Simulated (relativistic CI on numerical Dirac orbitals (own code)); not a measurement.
Computed by Dirac-Coulomb-Breit CI, KLI orbitals optimised for each configuration, model QED (radiative potential, 1s self-energy scaled to tabulated hydrogen-like ionisation energies), unscaled Slater integrals (own radial code, finite nucleus).

Configurations in the expansion (outside the closed core [Ne]): 3s²3p⁶3d⁵, 3s²3p⁵3d⁶, 3s²3p⁴3d⁷, 3s3p⁶3d⁶, 3p⁶3d⁷, 3s3p⁵3d⁷, 3s²3p⁶3d⁴4s, 3s²3p⁶3d⁴4p, 3s²3p⁴3d⁶4s, 3s²3p⁶3d⁴4d, 3s²3p⁵3d⁵4s, 3s²3p⁶3d⁴4f, 3s²3p⁴3d⁶4p, 3s²3p⁵3d⁵4p, 3s²3p⁶3d³4s², 3s3p⁵3d⁶4s, 3s²3p⁶3d³4s4p, 3s3p⁵3d⁶4p, 3s²3p⁶3d⁴5s, 3s²3p⁵3d⁴4s², 3p⁶3d⁶4s, 3p⁶3d⁵4s². Levels of other configurations are missing.

At this charge energies of transitions that change n are usually good to better than 1 %, and those within a shell (Δn = 0) to a few per cent.

Outline of the computed level scheme of Lr LXXXI. Lowest level of each configuration: 3s²3p⁶3d⁵ ²D5/2 at 0.00 eV; 3s²3p⁵3d⁶ ⁴G°11/2 at 813.54 eV.

Some strong electric-dipole decays among the lowest 45 levels: 3s²3p⁵3d⁶ ²D°5/2 → 3s²3p⁶3d⁵ ²D5/2 (8.2e+12 s⁻¹); 3s²3p⁵3d⁶ ²P°3/2 → 3s²3p⁶3d⁵ ²D5/2 (7.0e+12 s⁻¹); 3s²3p⁵3d⁶ ⁴D°7/2 → 3s²3p⁶3d⁵ ²D5/2 (2.4e+12 s⁻¹); 3s²3p⁵3d⁶ ⁴D°7/2 → 3s²3p⁶3d⁵ ²D5/2 (7.1e+11 s⁻¹); 3s²3p⁵3d⁶ ²P°3/2 → 3s²3p⁶3d⁵ ²D5/2 (1.2e+11 s⁻¹); 3s²3p⁵3d⁶ ²P°1/2 → 3s²3p⁶3d⁵ ⁴D3/2 (4.6e+10 s⁻¹); 3s²3p⁵3d⁶ ²D°5/2 → 3s²3p⁶3d⁵ ⁴G7/2 (4.1e+10 s⁻¹); 3s²3p⁵3d⁶ ⁴G°11/2 → 3s²3p⁶3d⁵ ²H11/2 (3.8e+10 s⁻¹).

LS names give the leading component of a level, which can be under half, so a name can repeat, a term be missing and a line seem to break the LS rules.

The calculation behind this took 13 s of wall time on one thread (processor not recorded).
